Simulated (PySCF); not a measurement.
This script is equivalent to a calculation on Po²⁺ (polonium, charge +2).

```python
from pyscf import gto, scf, dft, mp, cc
import basis_set_exchange as bse
txt = bse.get_basis("aug-cc-pVTZ-PP", elements=["Po"], fmt="nwchem", header=False)
cut = txt.index("\nECP")
mol = gto.M(atom="Po 0 0 0", charge=2, spin=2, symmetry="D2h",
            basis=gto.basis.parse(txt[:cut]),
            ecp={"Po": gto.basis.parse_ecp(txt[cut:])})
mf = dft.UKS(mol, xc="BHANDHLYP")
mf.irrep_nelec = {'Ag': (4, 4), 'B1g': (1, 1), 'B2g': (1, 1), 'B3g': (1, 1), 'B1u': (2, 1), 'B2u': (2, 1), 'B3u': (1, 1)}
mf.kernel()
```

(1) What total energy does it give?

(2) Which occupied shell lies highest, and where?

(3) What is ⟨S²⟩, and what would a pure spin state give?

Energies and moments cover only the electrons outside the core potential. Spin-orbit coupling is strong in this species (close to jj coupling), so the high-spin LS determinant is a model state, not a physical level.

Answers

(1) -236.728 hartree (calculated).

(2) 6p α, at -24.003 eV.

(3) 2.002, against 2.00.
